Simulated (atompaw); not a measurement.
How hard is this lutetium PAW (atompaw) potential?

Lu, PAW, made with atompaw 4.2.0.5 (PBE, non-relativistic). Core [Kr] 4d10 4f14, reference 5s2 5p6 5d0 6s0 6p0 (charge +3). Waves: 5s (bound); 6s (bound, empty); 5p (bound); 6p (bound, empty); 5d (bound, empty); 5d channel at -1.2 Ry. Local part: bessel scheme, radius 2.00 bohr. Core correction: smooth core density matched at 2.70 bohr. Augmentation charge: sinc compensation charge, radius 2.55 bohr; PAW radius 2.85 bohr; waves and projectors: bloechl.

The pseudo-atom Hamiltonian at the reference potential is diagonalised in spherical Bessel functions j_l(qr) that vanish at 20 bohr, with q² up to the cutoff. All-electron valence levels (Ry): 5s -5.6470, 6s -1.6728, 5p -4.1013, 6p -1.3058, 5d -1.8986.

Question: How do the lowest levels (Ry) of each channel move with the cutoff, and are there ghosts?

Answer:

| cutoff (Ry) | s #1 | s #2 | p #1 | p #2 | p #3 | d #1 | d #2 | f #1 | f #2 | Σ f·Δε (mRy) |
| --- | --- | --- | --- | --- | --- | --- | --- | --- | --- | --- |
| 8 | -5.6021 | -1.6576 | -3.9583 | -1.2227 | -0.6149 | -1.7993 | -0.7457 | -0.6595 | -0.4023 | 947.5 |
| 10 | -5.6326 | -1.6683 | -4.0357 | -1.2580 | -0.6277 | -1.8522 | -0.7632 | -0.6616 | -0.4036 | 422.3 |
| 12 | -5.6430 | -1.6719 | -4.0750 | -1.2818 | -0.6363 | -1.8801 | -0.7739 | -0.6626 | -0.4042 | 165.6 |
| 15 | -5.6460 | -1.6727 | -4.0963 | -1.2998 | -0.6430 | -1.8925 | -0.7797 | -0.6632 | -0.4044 | 31.9 |
| 21 | -5.6470 | -1.6728 | -4.1009 | -1.3054 | -0.6451 | -1.8985 | -0.7836 | -0.6632 | -0.4045 | 2.3 |
| 25 | -5.6470 | -1.6728 | -4.1012 | -1.3058 | -0.6452 | -1.8986 | -0.7838 | -0.6632 | -0.4045 | 0.4 |
| 30 | -5.6470 | -1.6728 | -4.1013 | -1.3058 | -0.6452 | -1.8986 | -0.7838 | -0.6632 | -0.4045 | 0.1 |
| 35 | -5.6470 | -1.6728 | -4.1013 | -1.3058 | -0.6452 | -1.8986 | -0.7838 | -0.6632 | -0.4045 | 0.0 |
| 400 | -5.6470 | -1.6728 | -4.1013 | -1.3058 | -0.6452 | -1.8986 | -0.7838 | -0.6632 | -0.4045 | 0.0 |

Result: no extra level below or beside the all-electron valence levels (s, p, d, f tested); 10 mRy is reached at 18 Ry and 1 mRy at 25 Ry.

Run time: the atompaw run behind this took 1.3 s on one thread (processor not recorded).
